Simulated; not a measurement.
Isolated molecules relaxed with PBE0-D4/def2-TZVP; ΔE leaves out vibrations. CCSD(T)/CBS is the MP2 limit (def2-TZVPP, def2-QZVPP) plus CCSD(T) − MP2 in def2-TZVPP, frozen cores. This one scheme is used for every species. One conformer a species, not always the lowest.

Consider the redistribution: `FB(F)S` + `NB(Cl)CO` → `OCB(F)S` + `NB(F)Cl`.

```tsv
level	ΔE (kJ/mol)
HF/def2-QZVPP	14.9
SCS-MP2/def2-QZVPP	18.3
```

(1) What does CCSD(T)/CBS give? (Best estimate.)

Largest T1 diagnostic among the species: 0.013.

## Answers

(1) Computed: +17.5 kJ/mol. The listed levels differ from it by -2.6, 0.8 kJ/mol.

In def2-TZVPP, CCSD(T) changes the Hartree–Fock value by +3.3 kJ/mol (the triples alone add +0.5 kJ/mol) and MP2 changes it by +4.4 kJ/mol.

CCSD(T)/CBS has its own doubt, a few kJ/mol and more with outer-core shells, so smaller differences from it don't rank the levels.

Wall-clock times of runs on species here: PBE0-D4/def2-TZVP vibrational analysis (3 runs), 36 s to 3.1 min each. They ran on 2 threads of AMD EPYC 7R13 or Arm Neoverse V1 (where recorded). Some shared hosts; development build.
